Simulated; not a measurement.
All-electron atom: Np XXVI in [Xe] 4f14. All-electron calculation, scalar-relativistic Kohn-Sham, LDA (Slater exchange, VWN5 correlation), spin-polarised, spherical densities, finite nucleus; Fermi nuclear charge, rms radius 5.7436 fm. Program: a radial shooting solver on a logarithmic mesh with Libxc functionals.

X-ray form factor f0, the Fourier transform of the density (f0(0) = 68):

sin(theta)/lambda (1/angstrom)  f0 (electrons)
0.05                                    67.841
0.1                                     67.370
0.15                                    66.598
0.2                                     65.546
0.25                                    64.241
0.3                                     62.716
0.4                                     59.146
0.5                                     55.136
0.6                                     50.966
0.8                                     42.980
1                                       36.173
1.25                                    29.489
1.5                                     24.431
2                                       17.846

The run behind this took 0.25 s of wall time on one thread (processor not recorded).
